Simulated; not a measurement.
Results of a calculation; reference values are marked as such.
All-electron atom: the bohrium ion Bh16+ in [Rn] 5f5. Code: a radial shooting solver on a logarithmic mesh with Libxc functionals. Model: Dirac Kohn-Sham, PBE, spin-unpolarised, spherical densities, point nucleus; open shells are shared between the two j in proportion to 2j + 1. Some entries of the table are withheld. Estimate them.

| orbital | occ. | eigenvalue (Ry) | <r> (bohr) |
|---|---|---|---|
| 1s1/2 | 2 | -12533.07 | 0.01063 |
| 2s1/2 | 2 | -2512.088 | 0.04373 |
| 2p1/2 | 2 | -2431.045 | 0.03451 |
| 2p3/2 | 4 | -1812.279 | 0.04706 |
| 3s1/2 | 2 | -683.2892 | 0.1153 |
| 3p1/2 | 2 | -647.2138 | 0.1074 |
| 3p3/2 | 4 | -499.0640 | 0.1297 |
| 3d3/2 | 4 | -446.9772 | 0.1109 |
| 3d5/2 | 6 | -420.3681 | 0.1171 |
| 4s1/2 | 2 | -208.5027 | 0.2477 |
| 4p1/2 | 2 | -191.7265 | 0.2442 |
| 4p3/2 | 4 | -150.1755 | 0.2855 |
| 4d3/2 | 4 | -125.2266 | 0.2775 |
| 4d5/2 | 6 | -118.2230 | 0.2887 |
| 4f5/2 | 6 | -85.46930 | 0.2685 |
| 4f7/2 | 8 | -83.44171 | 0.2738 |
| 5s1/2 | 2 | -70.16046 | 0.4909 |
| 5p1/2 | 2 | -62.93188 | (1) |
| 5p3/2 | 4 | -51.07077 | (2) |
| 5d3/2 | 4 | -40.70373 | 0.6096 |
| 5d5/2 | 6 | -38.89250 | 0.6315 |
| 6s1/2 | 2 | -28.94949 | 0.9345 |
| 5f5/2 | 2.14286 | -26.51178 | (3) |
| 5f7/2 | 2.85714 | -26.09844 | (4) |
| 6p1/2 | 2 | -26.09623 | 0.9782 |
| 6p3/2 | 4 | -22.65753 | 1.109 |
| 6d3/2 | 0 | -18.68155 | 1.222 |
| 6d5/2 | 0 | -18.17119 | 1.257 |
| 7s1/2 | 0 | -15.70084 | 1.608 |

Answer. 
(1) 5p1/2 <r> (bohr): 0.5012
(2) 5p3/2 <r> (bohr): 0.5782
(3) 5f5/2 <r> (bohr): 0.7051
(4) 5f7/2 <r> (bohr): 0.7162

Timing: the calculation behind this took 0.24 s on one thread (processor not recorded).
